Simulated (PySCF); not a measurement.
Intended: H$_{3}$O$_{3}$Si, doublet, geometry from GFN2-xTB, PySCF with CCSD/STO-3G.

Here is a job for PySCF.
```python
from pyscf import gto, scf, cc

mol = gto.M(
    atom='''
O    -0.84317475   -0.87603590   -0.91455838
Si   -0.16941596   -0.08038194    0.34291190
O    -0.28508537    1.51773913   -0.03316397
O     1.37066024   -0.57947772    0.49097699
H    -1.58178239   -0.47345656   -1.36288875
H     0.23413609    2.15205276    0.45211068
H     1.78026866   -1.05105329   -0.23602572
''',
    basis='sto-3g',
    spin=1,
    verbose=4,
)

mf = scf.UHF(mol)
mf.kernel()

mycc = cc.CCSD(mf)
mycc.max_cycle = 3
mycc.kernel()
print('E(CCSD) = %.10f' % mycc.e_tot)
```

What the program printed (banner, timings and long lists left out):

```
DIIS = <class 'pyscf.scf.diis.CDIIS'>
diis_start_cycle = 1
diis_space = 8
diis_damp = 0
SCF conv_tol = 1e-09
SCF conv_tol_grad = None
SCF max_cycles = 50
direct_scf = True
direct_scf_tol = 1e-13
number electrons alpha = 21  beta = 20
Set gradient conv threshold to 3.16228e-05
init E= -509.24751177172

cycle= 1 E= -508.705232076158  delta_E= 0.542  |g|= 0.438  |ddm|= 2.43
cycle= 2 E= -508.850074091474  delta_E= -0.145  |g|= 0.0899  |ddm|= 0.771
cycle= 3 E= -508.856943702242  delta_E= -0.00687  |g|= 0.0225  |ddm|= 0.152
cycle= 4 E= -508.857771694252  delta_E= -0.000828  |g|= 0.00598  |ddm|= 0.0777
cycle= 5 E= -508.857849097041  delta_E= -7.74e-05  |g|= 0.00246  |ddm|= 0.0235
cycle= 6 E= -508.857862614675  delta_E= -1.35e-05  |g|= 0.000988  |ddm|= 0.00969
cycle= 7 E= -508.857864825766  delta_E= -2.21e-06  |g|= 0.000362  |ddm|= 0.00386
cycle= 8 E= -508.857865142481  delta_E= -3.17e-07  |g|= 9.13e-05  |ddm|= 0.00173
cycle= 9 E= -508.857865161843  delta_E= -1.94e-08  |g|= 3.35e-05  |ddm|= 0.000379
cycle= 10 E= -508.857865164287  delta_E= -2.44e-09  |g|= 1.09e-05  |ddm|= 0.000141
cycle= 11 E= -508.857865164506  delta_E= -2.19e-10  |g|= 4.14e-06  |ddm|= 3.46e-05
Extra cycle  E= -508.857865164528  delta_E= -2.21e-11  |g|= 2.43e-06  |ddm|= 7.97e-06
converged SCF energy = -508.857865164528  <S^2> = 0.75643842  2S+1 = 2.0064281

******** <class 'pyscf.cc.uccsd.UCCSD'> ********
CC2 = 0
CCSD nocc = (np.int64(21), np.int64(20)), nmo = (27, 27)
max_cycle = 3
direct = 0
conv_tol = 1e-07
conv_tol_normt = 1e-06
diis_space = 6
diis_start_cycle = 0
diis_start_energy_diff = 1e+09
Init t2, MP2 energy = -0.127981925473745
Init E_corr(UCCSD) = -0.127981925479007
cycle = 1  E_corr(UCCSD) = -0.146007230599907  dE = -0.0180253051  norm(t1,t2) = 0.0824071
cycle = 2  E_corr(UCCSD) = -0.154530226555708  dE = -0.00852299596  norm(t1,t2) = 0.0285301
cycle = 3  E_corr(UCCSD) = -0.157641219896412  dE = -0.00311099334  norm(t1,t2) = 0.01589
UCCSD not converged
E(UCCSD) = -509.0155063844242  E_corr = -0.1576412198964124
E(CCSD) = -509.0155063844
```

What went wrong, and how is it mended?

mycc.max_cycle is too small. The run doesn't converge: `UCCSD not converged`. Mend: leave the default.
```diff
 mycc = cc.CCSD(mf)
-mycc.max_cycle = 3
 mycc.kernel()
```
The mended run converges to -509.01663 Eh.
